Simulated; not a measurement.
Reaction (redistribution): `N#C[Si](F)(C#N)C#N` + `[BH]1[CH2][GeH2]1` → `N#C[SiH](C#N)C#N` + `[F][GeH]1[BH][CH2]1`

Gas-phase electronic energies from the program, PBE0-D4/def2-TZVP geometries. CBS: MP2 limit from def2 TZ/QZ plus the TZ coupled-cluster correction, frozen cores. Functionals use def2-TZVPP. For Ge outer-core shells are correlated without core-valence functions, which leaves a few kJ/mol of doubt a bond. Scalar relativity is left out up to krypton.

```tsv
level	ΔE (kJ/mol)
PBE0-D4	56.9
BHLYP-D4	60.5
```

(1) What does CCSD(T)/CBS give? (An estimate is asked.)

(2) What do rigid-rotor, harmonic-oscillator terms from PBE0-D4/def2-TZVP frequencies (298.15 K, 1 bar) make of the CCSD(T)/CBS value? (Best estimate.)

Largest T1 diagnostic among the species: 0.015.

Answers

(1) The program gave: +64.1 kJ/mol. The listed levels differ from it by -7.2, -3.6 kJ/mol.

(2) The program gave: ΔZPE = +0.7 kJ/mol, ΔH = +65.1 kJ/mol, ΔS = 9 J/(mol·K), ΔG = +62.5 kJ/mol.

From PBE to PBE0 (25 % exact exchange), in def2-TZVPP and without D4, ΔE moves by +8.9 kJ/mol. At CCSD(T), def2-SVP lies −16.2 kJ/mol from the extrapolated value and def2-TZVPP −0.9 kJ/mol. Leaving LDA and LC-ωPBE aside and taking each functional with its dispersion term where it has one, the values, not all of them listed here, spread over 21.1 kJ/mol, from BLYP-D4 to B97M-V. LDA lies +11.1 kJ/mol from PBE without D4.

CCSD(T)/CBS has its own doubt, a few kJ/mol and more with outer-core shells, so smaller differences from it don't rank the levels.

Wall-clock times of runs on species here (8 atoms): BLYP-D4/def2-TZVPP single point (4 runs), 2 to 2.5 s each; BHLYP-D4/def2-TZVPP single point (4 runs), 2.8 to 3.1 s each; B97M-V/def2-TZVPP single point (4 runs), 6.5 to 9.5 s each; PBE0-D4/def2-TZVP vibrational analysis (4 runs), 88 s to 2.7 min each. They ran on 2 to 4 threads of Arm Neoverse V1 or Arm Neoverse V2. The hosts were shared, and the program was a development build.
